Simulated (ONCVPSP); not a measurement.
## How hard is this francium ONCV potential?

francium, optimised norm-conserving Vanderbilt (ONCV), made with ONCVPSP 4.0.1 (PBEsol, scalar-relativistic). Core [Xe] 4f14 5d10 6s2, reference 6p6 7s1. Waves: 7s: rc 4.00 bohr, ncon 4, nbas 8, qcut 1.4 1/bohr, 1 projector; 6p: rc 2.10 bohr, ncon 4, nbas 7, qcut 3.6 1/bohr, 2 projectors, debl 2.5 Ha; d scattering state at 0.12 Ha: rc 4.30 bohr, ncon 4, nbas 7, qcut 2.4 1/bohr, 2 projectors, debl 3.1 Ha. Local part: polynomial inside 1.30 bohr (lpopt 5, dvloc0 -1 Ha). Core correction: Teter function, fcfact 4, rcfact 1.

In the d channel the program set the typed energies aside and used 0.050, 3.150 Ha.

Question: For each optimised wave give the share of its norm inside rc, the residual kinetic energy above qcut (Ha) and the cutoffs (Ha) for errors of 10, 1, 0.1 and 0.01 mHa per electron.

Answer:

```
         wave  norm inside rc  residual KE  10 mHa  1 mHa  0.1 mHa  0.01 mHa
           7s           0.229      7.7e-04     0.3    0.9      2.9       8.4
           6p           0.471      5.2e-03     5.2   17.7     31.1      35.9
p projector 2           0.109      2.5e-02     7.5   17.0     31.5      37.8
d projector 1           0.174      6.5e-05     1.2    2.1      2.8       6.6
d projector 2           0.213      1.3e-01     7.6   12.7     16.4      26.2
```

The occupied waves need 18 Ha and 31 Ha for 1 and 0.1 mHa. Note: ghosts flagged at negative energy: s at -301.9 eV, s at -66.9 eV, d at -6.3 eV (a further GHOST(-) flag falls on a real empty level of the atom); GHOST(+) flagged for p at 9.3 eV, d at 86.2 eV. A true bound ghost makes a file unfit for plane-wave use. 1 of 4 tests not solved or not reliable.

Cost: the ONCVPSP run behind this took 4.5 s on one thread (processor not recorded).
